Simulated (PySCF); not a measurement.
## Dipole response of Po⁻ (polonium, charge -1)

[Xe] 4f14 5d10 6s2 6p5, 2P determinant. All numbers are calculated (PySCF 2.14, a scalar-relativistic core potential, in aug-cc-pwCVDZ-PP with ECP60MDF). Coupled (time-dependent) response in atomic units; α is the mean over directions. A double-zeta set is small for polarisabilities.

| method | mean α (bohr³) | α xx, yy, zz | C₆ (like pair) | S(−4) |
| --- | --- | --- | --- | --- |
| UHF | 79.15 | 62.04, 87.70, 87.70 | 1280 | 1749 |
| PBE0 | 87.00 | 68.11, 96.44, 96.44 | 1436 | 2255 |
| wB97M-V | 83.62 | 66.12, 92.36, 92.36 | 1330 | 2227 |

S(−4) is the Cauchy moment in α(ω) = α(0) + S(−4) ω² + …

Spin-orbit coupling is absent.

α(iu) at UHF:

| u (hartree) | α(iu) (bohr³) |
| --- | --- |
| 0 | 79.15 |
| 0.0500 | 75.17 |
| 0.100 | 66.41 |
| 0.200 | 48.83 |
| 0.300 | 35.91 |
| 0.500 | 20.75 |
| 0.750 | 12.09 |
| 1.00 | 8.026 |
| 1.50 | 4.501 |
| 2.00 | 3.020 |
| 3.00 | 1.727 |
| 5.00 | 0.8084 |

A single London oscillator, α(iu) = α/(1 + u²/ω²), gives C₆ = (3/4) ω α². Matching the computed C₆ needs ω = 4 × 1280 / (3 × 79.15²) = 0.272 hartree.

For an ion, C₆ is the dispersion term alone; charge-induced terms of lower order in 1/R come first.

The components differ because the open shell of this determinant is not spherical; for a pure term their mean is the scalar polarisability.

Energies and moments cover only the electrons outside the core potential. Spin-orbit coupling, absent here, splits the open shell strongly.
